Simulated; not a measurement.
Reaction (formal exchange of groups at a B–F bond): `FB(F)O[SiH3]` + CH₄ → `CB(F)O[SiH3]` + H–F

Computed with an electronic-structure code on PBE0-D4/def2-TZVP structures; ΔE is electronic, products minus reactants. CCSD(T)/CBS is the MP2 limit (def2-TZVPP, def2-QZVPP) plus CCSD(T) − MP2 in def2-TZVPP, frozen cores. This one scheme is used for every species. Functionals use def2-TZVPP. B3LYP here is the variant with VWN-RPA as its local correlation; programs differ in this. Each species was taken in one conformer, which may not be the lowest.

Problem. Is it downhill or uphill in electronic energy at CCSD(T)/CBS, and by how much? (Best estimate.)

Solution. Computed: Uphill: ΔE = +31.3 kcal/mol.

Problem. What do these levels give: ωB97X-V, B3LYP, BHLYP, CCSD/def2-SVP, HF/def2-TZVPP, CCSD/CBS(def2)? (Best estimate.)

Solution. The calculation gave: ωB97X-V 32.6, B3LYP 34.6, BHLYP 35.6, CCSD/def2-SVP 37.8, HF/def2-TZVPP 38.0, CCSD/CBS(def2) 31.9 kcal/mol.

Largest T1 diagnostic among the species: 0.012.

In def2-TZVPP, CCSD(T) changes the Hartree–Fock value by −5.4 kcal/mol (the triples alone add −0.6 kcal/mol) and MP2 changes it by −5.8 kcal/mol. From BLYP to BHLYP (50 % exact exchange), in def2-TZVPP and without D4, ΔE moves by +1.2 kcal/mol.

Wall times of runs on species here (2 to 11 atoms): PBE0-D4/def2-TZVPP single point (4 runs), 0.15 to 2.8 s each; PBE0-D4/def2-TZVP relaxation (4 runs), 0.76 to 98 s each. They ran on 2 to 4 threads of Arm Neoverse V1 (where recorded). Some hosts were shared, so the times are rough. The program was a development build.
